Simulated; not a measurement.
All-electron atom: the antimony ion Sb3+ in [Kr] 4d10 5s2. Calculated with a radial shooting solver on a logarithmic mesh with Libxc functionals: scalar-relativistic Kohn-Sham, exchange-only PBE, spin-polarised, spherical densities, point nucleus.

Normalised radial functions P(r) = r R(r), r in bohr:

r              4p       5s
0.001132   0.0013   0.0243
0.00173    0.0028   0.0348
0.002665   0.0060   0.0493
0.004072   0.0127   0.0675
0.006223   0.0265   0.0882
0.009585   0.0549   0.1069
0.01465    0.1081   0.1119
0.02238    0.1989   0.0852
0.03448    0.3302   0.0067
0.05268    0.4459  -0.1103
0.08115    0.4003  -0.1840
0.124      0.0220  -0.0738
0.1895    -0.5462   0.1925
0.2919    -0.5904   0.2283
0.446      0.3311  -0.1935
0.6869     1.2103  -0.3934
1.05       0.9536   0.1939
1.604      0.3053   0.7846
2.471      0.0338   0.6385
3.775      0.0009   0.1952
5.769      0.0000   0.0167

4p: eigenvalue -129.75 eV, 2 radial nodes at r = 0.126, 0.395 bohr, <r> = 0.852 bohr, 90 % of the charge inside 1.25 bohr. 5s: eigenvalue -38.003 eV, 4 radial nodes at r = 0.0354, 0.141, 0.378, 0.944 bohr, <r> = 2.04 bohr, 90 % of the charge inside 2.94 bohr.

The run behind this needed 0.25 s (wall time) on one thread (processor not recorded).
